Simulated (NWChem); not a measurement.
```
                SMILES   formula  geometry optimised at
-  -------------------  --------  ---------------------
A           C=C1OC=CS1    C4H4OS    PBE-D3(BJ)/def2-SVP
B  [Cl][In]([Cl])[SeH]  InHSeCl2          PBE0/def2-SVP
C      [OH2]->[Ag][O]C   CH5AgO2          PBE0/def2-SVP
D  [F][Bi]([TeH])[TeH]  BiH2Te2F    PBE-D3(BJ)/def2-SVP
```

Problem. Rank by dipole moment, lowest first, as NWChem gives it at RPBE/def2-SVP; def2 core potentials past Kr. Flexible species stand in one conformer each, which need not be the lowest.

Solution. A (1.61 D), B (2.09 D), D (2.75 D), C (6.80 D)
